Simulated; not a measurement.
Born–Oppenheimer molecular dynamics of CH3AsO (6 atoms, charge 0, multiplicity 1). It starts from a relaxed structure.

All numbers below come from RKS BLYP-D4/def2-SVP.

* ensemble: NVT, Nosé–Hoover chain
* time step: 0.5 fs
* steps asked: 150
* set temperature: 400 K
* thermostat: time constant 100 fs, chain length 3 (defaults)
* seed: 225101

First frame:

```xyz
6
Properties=species:S:1:pos:R:3
C 0.065 -0.375 -0.547
O -1.195 0.130 -0.220
As 0.123 1.302 0.528
H 0.380 -0.293 -1.609
H 0.375 -1.313 -0.042
H 0.253 0.549 1.890
```

(1) What does the run give?

(2) What happens to the structure?

(3) How do temperature and energy run in time?

Results:

(1) All steps were run.

- steps done: 150
- time covered: 75 fs
- mean temperature over the second half: 213 K
- spread of the potential energy over the second half: 5.5 meV per atom
- mean potential energy of the second half above the start: 19.3 meV per atom

The conserved energy stayed within 0.12 meV per atom of its start (net change 0.1 meV per atom), so the integration is sound. The mean temperature of the second half is 47 % below the set value. A run of 0.075 ps of so small a system gives no equilibrium averages.

(2) The same pairs are bonded in the first frame and the last. Pairs count as bonded within 1.25 times the sum of covalent radii (0.12 Å more for H–H). Another seed would give other details.

(3) 
| time (fs) | T (K) | potential energy less start (eV) | conserved less start (meV/atom) |
| --- | --- | --- | --- |
| 0.0 | 400 | 0.000 | 0.00 |
| 2.5 | 265 | 0.070 | 0.10 |
| 5.0 | 153 | 0.128 | 0.09 |
| 7.5 | 102 | 0.155 | 0.10 |
| 10.0 | 114 | 0.149 | 0.09 |
| 12.5 | 165 | 0.123 | 0.09 |
| 15.0 | 247 | 0.080 | 0.07 |
| 17.5 | 284 | 0.062 | 0.04 |
| 20.0 | 196 | 0.108 | 0.12 |
| 22.5 | 194 | 0.110 | 0.05 |
| 25.0 | 141 | 0.138 | 0.10 |
| 27.5 | 128 | 0.145 | 0.09 |
| 30.0 | 184 | 0.117 | 0.11 |
| 32.5 | 331 | 0.041 | 0.04 |
| 35.0 | 329 | 0.044 | 0.06 |
| 37.5 | 221 | 0.101 | 0.09 |
| 40.0 | 146 | 0.141 | 0.08 |
| 42.5 | 97 | 0.167 | 0.12 |
| 45.0 | 178 | 0.126 | 0.08 |
| 47.5 | 273 | 0.078 | 0.07 |
| 50.0 | 293 | 0.069 | 0.05 |
| 52.5 | 191 | 0.125 | 0.12 |
| 55.0 | 177 | 0.132 | 0.08 |
| 57.5 | 193 | 0.126 | 0.08 |
| 60.0 | 167 | 0.141 | 0.09 |
| 62.5 | 170 | 0.141 | 0.12 |
| 65.0 | 291 | 0.080 | 0.07 |
| 67.5 | 355 | 0.050 | 0.06 |
| 70.0 | 289 | 0.087 | 0.09 |
| 72.5 | 208 | 0.132 | 0.09 |
| 75.0 | 135 | 0.171 | 0.10 |

The run took 2.9 min on 1 CPU thread of a shared host.
